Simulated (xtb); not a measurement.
ClGe, charge +1, singlet, at a GFN2-xTB geometry (a state made from the parent by changing its charge); GFN2-xTB with ALPB(acetone) in xtb.

xtb was given this input:
```
$ xtb mol.xyz --gfn 2 --chrg 1 --alpb acetone --json

# file mol.xyz
2

Cl    -0.00000000    -0.00000000    -1.31702698
Ge     0.00000000     0.00000000     0.69967058
```

It wrote (shortened):

```
   ID    Z sym.   atoms
    1   17 Cl     1
    2   32 Ge     2

           -------------------------------------------------
          |                Calculation Setup                |
           -------------------------------------------------

           -------------------------------------------------
          |                 G F N 2 - x T B                 |
           -------------------------------------------------

      * Solvation model:               ALPB
        Solvent                        acetone
        Parameter file                 internal GFN2-xTB/ALPB
        Dielectric constant                2.0700E+01
        Reference state                gsolv [1 M gas/solution]
        Free energy shift                  5.9241E-03 Eh       3.7175E+00 kcal/mol
        Temperature                        2.9815E+02 K
        Density                            7.9000E-01 kg/L
        Solvent mass                       5.8080E+01 g/mol
        Interaction kernel             P16
        Born radius scaling (c1)           1.8274E+00
        Born radii integrator          GBOBC
        Born offset                        0.0000E+00 a0       0.0000E+00 AA
        H-bond correction              true
        Ion screening                  false
        Surface tension                    1.0000E-05 Eh       1.5569E+01 dyn/cm
        Grid points                               230 per atom

          ...................................................
          :                      SETUP                      :
          :.................................................:
          :  # basis functions                  20          :
          :  # atomic orbitals                  18          :
          :  # shells                            6          :
          :  # electrons                        10          :
          :  max. iterations                   250          :
          :  Hamiltonian                  GFN2-xTB          :
          :  restarted?                      false          :
          :  GBSA solvation                   true          :
          :  PC potential                    false          :
          :  electronic temp.          300.0000000     K    :
          :  accuracy                    1.0000000          :
          :  -> integral cutoff          0.2500000E+02      :
          :  -> integral neglect         0.1000000E-07      :
          :  -> SCF convergence          0.1000000E-05 Eh   :
          :  -> wf. convergence          0.1000000E-03 e    :
          :  Broyden damping             0.4000000          :
          :  net charge                          1          :
          :  unpaired electrons                  0          :
          ...................................................

 iter      E             dE          RMSdq      gap      omega  full diag
   1     -2.4514085 -0.245141E+01  0.484E+01    2.38       0.0  T
   2     -5.4174533 -0.296604E+01  0.380E+01    3.66       1.0  T
   3     -5.8820682 -0.464615E+00  0.185E+01    6.98       1.0  T
   4     -5.8417263  0.403419E-01  0.198E+01    6.99       1.0  T
   5     -5.9141328 -0.724065E-01  0.182E+01    6.93       1.0  T
   6     -5.9352459 -0.211131E-01  0.122E+01    2.76       1.0  T
   7     -6.1240755 -0.188830E+00  0.444E+00    3.50       1.0  T
   8     -6.1205692  0.350624E-02  0.476E+00    3.47       1.0  T
   9     -6.1548808 -0.343115E-01  0.192E+00    4.02       1.0  T
  10     -6.1554815 -0.600796E-03  0.144E+00    4.05       1.0  T
  11     -6.1567863 -0.130471E-02  0.519E-01    4.13       1.0  T
  12     -6.1570064 -0.220146E-03  0.313E-01    4.16       1.0  T
  13     -6.1570694 -0.630320E-04  0.307E-02    4.19       2.3  T
  14     -6.1570706 -0.111808E-05  0.132E-02    4.19       5.4  T
  15     -6.1570706 -0.151263E-08  0.467E-03    4.19      15.1  T
  16     -6.1570706  0.127778E-08  0.152E-03    4.19      46.6  T
  17     -6.1570706 -0.213269E-08  0.589E-05    4.19    1199.6  T
[...]
         :: total energy              -6.150812518536 Eh    ::
[...]
         ::    -> Gsasa               -0.009445596373 Eh    ::
         ::    -> Ghb                  0.000000000000 Eh    ::
         ::    -> Gshift               0.005924141264 Eh    ::
         :: repulsion energy           0.006258037081 Eh    ::
         :: add. restraining           0.000000000000 Eh    ::
         :: total charge               1.000000000000 e     ::
         :::::::::::::::::::::::::::::::::::::::::::::::::::::

           -------------------------------------------------
          |                Property Printout                |
           -------------------------------------------------

    * Orbital Energies and Occupations

         #    Occupation            Energy/Eh            Energy/eV
      -------------------------------------------------------------
         1        2.0000           -1.1497326             -31.2858
         2        2.0000           -0.8468002             -23.0426
         3        2.0000           -0.5829819             -15.8637
         4        2.0000           -0.5829819             -15.8637
         5        2.0000           -0.5800887             -15.7850 (HOMO)
         6                         -0.4259713             -11.5913 (LUMO)
         7                         -0.4259713             -11.5913
         8                         -0.2960425              -8.0557
         9                         -0.2397875              -6.5250
        10                         -0.2397875              -6.5250
        11                         -0.1471382              -4.0038
        12                         -0.1471382              -4.0038
        13                         -0.1046372              -2.8473
        14                         -0.1046372              -2.8473
        15                         -0.0919780              -2.5028
        16                         -0.0872831              -2.3751
       ...                                ...                  ...
        18                          0.6745338              18.3550
      -------------------------------------------------------------
                  HL-Gap            0.1541175 Eh            4.1937 eV
             Fermi-level           -0.5030300 Eh          -13.6881 eV

     #   Z          covCN         q      C6AA      α(0)
     1  17 Cl       0.820     0.366    88.803    14.416
     2  32 Ge       0.820     0.634   268.876    35.080

 Mol. C6AA /au·bohr⁶  :        652.814727
 Mol. C8AA /au·bohr⁸  :      46765.060637
 Mol. α(0) /au        :         49.495441

Wiberg/Mayer (AO) data.
largest (>0.10) Wiberg bond orders for each atom

 ---------------------------------------------------------------------------
     #   Z sym  total        # sym  WBO       # sym  WBO       # sym  WBO
 ---------------------------------------------------------------------------
     1  17 Cl   2.163 --     2 Ge   2.163
     2  32 Ge   2.163 --     1 Cl   2.163
 ---------------------------------------------------------------------------

Topologies differ in total number of bonds
Writing topology from bond orders to xtbtopo.mol

molecular dipole:
                 x           y           z       tot (Debye)
 q only:        0.000       0.000      -0.074
   full:        0.000       0.000       0.658       1.673
molecular quadrupole (traceless):
                xx          xy          yy          xz          yz          zz
 q only:       -1.689       0.000      -1.689       0.000       0.000       3.377
  q+dip:       -3.160       0.000      -3.160       0.000      -0.000       6.320
   full:       -0.676       0.000      -0.676      -0.000      -0.000       1.353

           -------------------------------------------------
          | TOTAL ENERGY               -6.150812518536 Eh   |
          | GRADIENT NORM               0.003152170892 Eh/α |
          | HOMO-LUMO GAP               4.193749509516 eV   |
           -------------------------------------------------

normal termination of xtb
```
